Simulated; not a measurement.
## Group exchange: C4H10BF + Mg(OH)2 → C3H8BF + CH4MgO2

Species: C4H10BF `CCB(F)CC`, singlet; Mg(OH)2, singlet; C3H8BF `CCB(C)F`, singlet; CH4MgO2 `C[O][Mg][OH]`, singlet. The partners trade CH3 for H: C–CH3 and O–H bonds give way to C–H and O–CH3.

Shapes, held fixed at every level: PBE0-D4/def2-TZVP. Flexible molecules stand in one conformer, not always the lowest. Programs: an electronic-structure code. Electronic energies: no zero-point or thermal term.

Question: Estimate ΔE of this reaction.

Answer: The highest level, CCSD(T)/def2-TZVPP, gives ΔE = +47.2 kJ/mol; the levels span +34.0 to +47.2. The column of differences is taken from that level and isn't an error. No measured value is set beside it here. Outer-core shells of Mg are correlated, in sets that cover them unevenly.

| level | kind | ΔE (kJ/mol) | less CCSD(T)/def2-TZVPP |
| --- | --- | --- | --- |
| HF/def2-TZVPP | Hartree–Fock | +34.0 | -13.2 |
| PBE-D4/def2-TZVPP | GGA | +43.9 | -3.3 |
| BHLYP-D4/def2-TZVPP | global hybrid | +40.9 | -6.3 |
| PBE0-D4/def2-TZVPP | global hybrid | +45.4 | -1.8 |
| r2SCAN0-D4/def2-TZVPP | global hybrid | +45.3 | -1.9 |
| wB97M-V/def2-TZVPP | range-separated hybrid | +46.5 | -0.7 |
| CCSD(T)/def2-TZVPP | coupled cluster or CI | +47.2 | 0.0 |

Time and hardware: 27 timed runs behind this (inputs of 5 to 16 atoms) took 0.6 s to 5.1 min of wall time each (median 3 s), on 2 to 4 threads of various AMD EPYC, Arm Neoverse and Intel Xeon processors, plus one NVIDIA H100 GPU for one of the runs. The hosts and some GPUs were shared, so the times are rough. The program was a development build.
